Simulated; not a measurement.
Program: an electronic-structure code.

The input (input.yaml):

```yaml
accuracy: low
crystal:
  lattice:
    - [9.864, 0.0, 0.0]
    - [-4.932, 8.542475, 0.0]
    - [0.0, 0.0, 12.0]
  atoms:
    - { symbol: C, position: [0.00864525, 0.01336524, 0.06878925] }
    - { symbol: C, position: [0.17075941, 0.09217889, 0.08060197] }
    - { symbol: C, position: [-0.00506073, 0.26026391, 0.05806747] }
    - { symbol: C, position: [0.16423501, 0.34632568, 0.06736506] }
    - { symbol: C, position: [-0.00027771, 0.51433096, 0.09160257] }
    - { symbol: C, position: [0.16791021, 0.59292899, 0.08019088] }
    - { symbol: C, position: [-0.00323061, 0.76182517, 0.1151417] }
    - { symbol: C, position: [0.1716236, 0.84571287, 0.10165658] }
    - { symbol: C, position: [0.24967441, 0.01216656, 0.09030771] }
    - { symbol: C, position: [0.40940943, 0.08865815, 0.08999084] }
    - { symbol: C, position: [0.25423472, 0.26108172, 0.06970392] }
    - { symbol: C, position: [0.41979968, 0.34823223, 0.06204851] }
    - { symbol: C, position: [0.25028586, 0.5142823, 0.07250944] }
    - { symbol: C, position: [0.4250321, 0.60015216, 0.07064963] }
    - { symbol: C, position: [0.24618573, 0.75713289, 0.08745485] }
    - { symbol: C, position: [0.41239867, 0.84596464, 0.08031182] }
    - { symbol: C, position: [0.50238948, 0.01411567, 0.08904718] }
    - { symbol: C, position: [0.67460362, 0.10271209, 0.08732181] }
    - { symbol: C, position: [0.49344664, 0.25552196, 0.07092459] }
    - { symbol: C, position: [0.66358549, 0.3411367, 0.08182637] }
    - { symbol: C, position: [0.50414323, 0.51043367, 0.06572276] }
    - { symbol: C, position: [0.66912118, 0.59629387, 0.07961404] }
    - { symbol: C, position: [0.50007421, 0.76326767, 0.0720792] }
    - { symbol: C, position: [0.67063165, 0.84455158, 0.06896985] }
    - { symbol: C, position: [0.75427776, 0.01494105, 0.07316404] }
    - { symbol: C, position: [0.91735949, 0.09701969, 0.06465109] }
    - { symbol: C, position: [0.74920722, 0.26282383, 0.08500104] }
    - { symbol: C, position: [0.91120435, 0.34319374, 0.08290188] }
    - { symbol: C, position: [0.74664849, 0.50705045, 0.09242978] }
    - { symbol: C, position: [0.91448203, 0.59026596, 0.10701745] }
    - { symbol: C, position: [0.75155205, 0.76464795, 0.07498128] }
    - { symbol: C, position: [0.92071045, 0.84969833, 0.08217221] }
    - { symbol: Se, position: [0.07191177, 0.80651029, 0.29056834] }
basis:
  ecutwfc: 420.0
kpoints:
  mp_grid: { grid: [1, 1, 1] }
hamiltonian:
  xc: pbe
scf:
  occupations: { method: fermi_dirac, width: 0.05 }
  lower_state_search: "off"
  max_iter: 78
md:
  timestep: 1.5
  n_steps: 25
  ensemble: nvt_langevin
  temperature: 100000.0
  initial_velocities: maxwell_boltzmann
  seed: 755603
  friction: 0.01
```

Command:

```bash
$ dft run input.yaml --threads 2 --pin off --max-ram 5120MiB --backend cpu --events-out ev --progress --plain --runs-dir out
```

**Question.** Is this a sound run?

**Answer.** The starting temperature is far beyond what bonds survive. The program accepted the input, but its numbers aren't properties of this system. The run went to its last step.

```
md step     0: t =     0.00 fs  T = 96969.7 K  F+E_penalty+E_count = -13495.06133859 eV  E_kin = 413.631997 eV  (10 SCF iters)
md step     1: t =     1.50 fs  T = 87254.4 K  F+E_penalty+E_count = -13457.86784553 eV  E_kin = 372.190643 eV  (12 SCF iters)
md step     2: t =     3.00 fs  T = 79905.7 K  F+E_penalty+E_count = -13392.80930591 eV  E_kin = 340.844163 eV  (17 SCF iters)
md step     3: t =     4.50 fs  T = 75579.9 K  F+E_penalty+E_count = -13374.48342753 eV  E_kin = 322.392307 eV  (13 SCF iters)
md step     4: t =     6.00 fs  T = 80702.6 K  F+E_penalty+E_count = -13373.78933329 eV  E_kin = 344.243294 eV  (12 SCF iters)
md step     5: t =     7.50 fs  T = 87302.6 K  F+E_penalty+E_count = -13394.07953208 eV  E_kin = 372.396053 eV  (14 SCF iters)
md step     6: t =     9.00 fs  T = 83460.5 K  F+E_penalty+E_count = -13382.10282607 eV  E_kin = 356.007580 eV  (17 SCF iters)
md step     7: t =    10.50 fs  T = 85762.1 K  F+E_penalty+E_count = -13383.21419886 eV  E_kin = 365.825177 eV  (15 SCF iters)
md step     8: t =    12.00 fs  T = 87919.9 K  F+E_penalty+E_count = -13391.15055346 eV  E_kin = 375.029535 eV  (12 SCF iters)
md step     9: t =    13.50 fs  T = 83303.9 K  F+E_penalty+E_count = -13386.50891680 eV  E_kin = 355.339424 eV  (13 SCF iters)
md step    10: t =    15.00 fs  T = 77675.3 K  F+E_penalty+E_count = -13379.72772624 eV  E_kin = 331.329998 eV  (14 SCF iters)
md step    11: t =    16.50 fs  T = 81758.2 K  F+E_penalty+E_count = -13377.43330724 eV  E_kin = 348.746061 eV  (13 SCF iters)
md step    12: t =    18.00 fs  T = 78767.3 K  F+E_penalty+E_count = -13363.35824805 eV  E_kin = 335.988126 eV  (13 SCF iters)
md step    13: t =    19.50 fs  T = 82350.4 K  F+E_penalty+E_count = -13367.32850784 eV  E_kin = 351.272268 eV  (13 SCF iters)
md step    14: t =    21.00 fs  T = 81304.2 K  F+E_penalty+E_count = -13372.60170021 eV  E_kin = 346.809427 eV  (12 SCF iters)
md step    15: t =    22.50 fs  T = 79075.3 K  F+E_penalty+E_count = -13371.25692825 eV  E_kin = 337.301956 eV  (14 SCF iters)
md step    16: t =    24.00 fs  T = 74968.5 K  F+E_penalty+E_count = -13366.70675366 eV  E_kin = 319.784007 eV  (16 SCF iters)
md step    17: t =    25.50 fs  T = 73376.0 K  F+E_penalty+E_count = -13351.27610190 eV  E_kin = 312.991054 eV  (15 SCF iters)
md step    18: t =    27.00 fs  T = 77579.6 K  F+E_penalty+E_count = -13366.81783668 eV  E_kin = 330.922011 eV  (16 SCF iters)
md step    19: t =    28.50 fs  T = 80517.8 K  F+E_penalty+E_count = -13367.01969403 eV  E_kin = 343.455318 eV  (17 SCF iters)
md step    20: t =    30.00 fs  T = 77559.0 K  F+E_penalty+E_count = -13358.93799716 eV  E_kin = 330.834022 eV  (15 SCF iters)
md step    21: t =    31.50 fs  T = 77959.8 K  F+E_penalty+E_count = -13362.10654284 eV  E_kin = 332.543862 eV  (16 SCF iters)
md step    22: t =    33.00 fs  T = 77440.9 K  F+E_penalty+E_count = -13362.72509882 eV  E_kin = 330.330270 eV  (19 SCF iters)
md step    23: t =    34.50 fs  T = 78120.8 K  F+E_penalty+E_count = -13359.36282014 eV  E_kin = 333.230503 eV  (21 SCF iters)
md step    24: t =    36.00 fs  T = 70696.1 K  F+E_penalty+E_count = -13356.48503691 eV  E_kin = 301.560030 eV  (23 SCF iters)
md step    25: t =    37.50 fs  T = 71410.3 K  F+E_penalty+E_count = -13356.80643650 eV  E_kin = 304.606264 eV  (22 SCF iters)
```

Run time: the PBE dynamics run behind this (33 atoms in its input) took 2.3 min on 2 threads of AMD EPYC 7R43 (Zen 3), with a peak memory of 0.89 GiB. The host was shared with other jobs. The program was a development build.
